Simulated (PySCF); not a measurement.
Ga(Me)3(PH3) (C3H12GaP), SMILES P.[Ga]([CH3])([CH3])[CH3] (of its parts, which are bonded in the computed structure), neutral, multiplicity 1. Atoms are numbered in the order given.

```xyz
17

Ga     0.0000     0.0000     0.5761
C     -0.9121     1.7669     0.8069
H     -0.3339     2.5967     0.3687
H     -1.0225     1.9811     1.8843
H     -1.9236     1.7762     0.3691
C      1.9862    -0.0935     0.8069
H      2.2269    -0.1051     1.8843
H      2.5000     0.7778     0.3691
H      2.4158    -1.0092     0.3687
C     -1.0741    -1.6734     0.8069
H     -1.2045    -1.8760     1.8843
H     -0.5764    -2.5540     0.3691
H     -2.0819    -1.5876     0.3687
P      0.0000     0.0000    -2.1173
H     -1.2292     0.0503    -2.8293
H      0.5710    -1.0897    -2.8293
H      0.6582     1.0394    -2.8293
```

The structure is a stationary point at B3LYP-D3(BJ)/def2-SVP. The isomer is the one that the SMILES or the coordinates give; other isomers of the formula were not compared.

Two levels are set side by side: PBE/pcSseg-1 (PySCF) and PBE0/pcSseg-1 (PySCF). GIAO shifts against PH3 (³¹P), TMS (¹H), TMS (¹³C) at the same level; non-relativistic, no solvent, atoms listed together averaged. Differences are taken from unrounded values.

```
quantity                                              PBE0   PBE  PBE minus PBE0
----------------------------------------------------  ----  ----  --------------
δ(¹³C) of C2, C6, C10 (ppm)                           -4.0  -2.6             1.4
δ(¹H) of H3, H4, H5, H7, H8, H9, H11, H12, H13 (ppm)  0.04  0.11            0.08
δ(³¹P) of P14 (ppm)                                   49.8  52.0             2.2
δ(¹H) of H15, H16, H17 (ppm)                          3.16  3.12           -0.04
```

Rough cost on one machine, each run with all the roots and properties that it gave: PBE0 against PBE within a factor of 2.
